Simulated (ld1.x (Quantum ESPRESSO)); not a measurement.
# PBE ultrasoft dataset for Al (Z = 13), non-relativistic all-electron reference.

```json
{
 "Element": "aluminium",
 "Generator": "ld1.x (Quantum ESPRESSO) 7.5",
 "Type": "ultrasoft",
 "Functional": "PBE",
 "Relativity": "non-relativistic",
 "Frozen core": "[Ne]",
 "Valence charge": "3",
 "Reference configuration": "3s1.5 3p0 (charge +1.5)",
 "Partial waves": "3s (bound): rcut 1.45, rcutus 1.55 bohr; 3s channel at 1.2 Ry: rcut 1.45, rcutus 1.55 bohr; 3p (bound, empty): rcut 1.60, rcutus 1.90 bohr; 3p channel at 3.8 Ry: rcut 1.60, rcutus 1.90 bohr; 3d channel at -0.05 Ry: rcut 1.20, rcutus 1.35 bohr",
 "Local potential": "all-electron potential smoothed inside 1.25 bohr (lloc = -1)",
 "Core correction": "Bessel-smoothed model core inside 0.80 bohr",
 "Augmentation charge": "PSQ, inside the norm-conserving radii"
}
```

All-electron outer shells of the reference configuration (PBE, non-relativistic, ld1.x):

| shell | level (eV) | outermost node (bohr) | outermost maximum (bohr) |
| --- | --- | --- | --- |
| 3s | -19.16 | 0.80 | 1.96 |
| 3p | -13.05 | 0.81 | 2.28 |

(1) Does this generation succeed?

Answers

(1) No. ld1.x (Quantum ESPRESSO) 7.5 stopped with "chargeps: negative rho": the pseudo-density turned negative during the self-consistent test, most likely because a state had been found with a wrong node count and its wave set to zero before. Before that it printed "Warning: n=1, l=0 expected 0 nodes, found 1".

Time and hardware: the run behind this lasted 0.28 s of wall time on one thread (processor not recorded).
